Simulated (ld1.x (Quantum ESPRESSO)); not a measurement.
# Tc PAW: all-electron and pseudo phase curves

* Element: Tc
* Generator: ld1.x (Quantum ESPRESSO) 7.5
* Type: PAW
* Functional: PBEsol
* Relativity: fully relativistic
* Frozen core: [Ar] 3d10
* Valence charge: 15
* Reference configuration: 4s2 4p6 4d5 5s1.75 5p0 (charge +0.25)
* Partial waves: 4s (bound): rcut 1.35, rcutus 1.90 bohr; 5s (bound): rcut 1.35, rcutus 1.90 bohr; 4p (bound): rcut 1.75, rcutus 2.35 bohr; 5p (bound, empty): rcut 1.75, rcutus 2.35 bohr; 4d (bound): rcut 1.55, rcutus 1.70 bohr; 4d channel at 0.1 Ry: rcut 1.55, rcutus 1.70 bohr
* Local potential: all-electron potential smoothed inside 1.85 bohr (lloc = -2)
* Core correction: Bessel-smoothed model core, default radius (core density twice the valence density)
* Augmentation charge: BG, radius 1.45 bohr

Open shells are filled in proportion to 2j + 1 (rel_dist='average').

The phase is arctan(r·u′/u) with u = r·R(r), unwrapped; energies in Ry, scanned from -8 to 5 Ry. A pole is an energy at which the radial function vanishes at the test radius. The pseudo phase is shifted by a multiple of π to meet the all-electron one at the reference energy, and phase errors are pseudo minus all-electron; the curves can meet again beyond the range given. Levels narrower than the energy grid can be missing from the lists of poles.

| channel | radius (bohr) | reference energy (Ry) | poles, all-electron | poles, pseudo | unbroken range about the reference energy with phases within 0.05 rad | phase error 1 Ry above the reference energy (rad) |
| --- | --- | --- | --- | --- | --- | --- |
| s | 2.54 | -0.48 | -5.48, 2.56 | -5.48, 2.54 | the whole range | -0.000 |
| p1/2 | 2.54 | -0.20 | -3.53, 3.73 | -3.53, 4.30 | the whole range | +0.028 |
| p3/2 | 2.54 | -0.19 | -3.29, 3.93 | -3.29, 4.49 | the whole range | +0.028 |
| d3/2 | 2.54 | -0.63 | -0.18 | -0.18 | the whole range | -0.000 |
| d5/2 | 2.54 | -0.61 | -0.14 | -0.14 | the whole range | -0.000 |

The ghost test of this file was not conclusive.

Phases in the d3/2 channel:

```
E (Ry)  all-electron  pseudo
 -8.00         1.429   1.429
 -7.52         1.425   1.425
 -7.04         1.419   1.419
 -6.56         1.414   1.414
 -6.08         1.407   1.407
 -5.60         1.400   1.400
 -5.12         1.391   1.391
 -4.64         1.381   1.381
 -4.16         1.369   1.369
 -3.68         1.354   1.354
 -3.20         1.335   1.335
 -2.72         1.309   1.309
 -2.24         1.269   1.269
 -1.76         1.199   1.199
 -1.28         1.017   1.017
 -0.80        -0.265  -0.265
 -0.32        -1.491  -1.491
  0.16        -1.685  -1.685
  0.64        -1.789  -1.789
  1.12        -1.893  -1.893
  1.60        -2.046  -2.045
  2.08        -2.360  -2.358
  2.56        -3.137  -3.126
  3.04        -3.979  -3.968
  3.52        -4.327  -4.319
  4.00        -4.481  -4.475
  4.48        -4.566  -4.561
  4.96        -4.622  -4.617
```

The run behind this needed 6 s of wall time on one thread (processor not recorded).
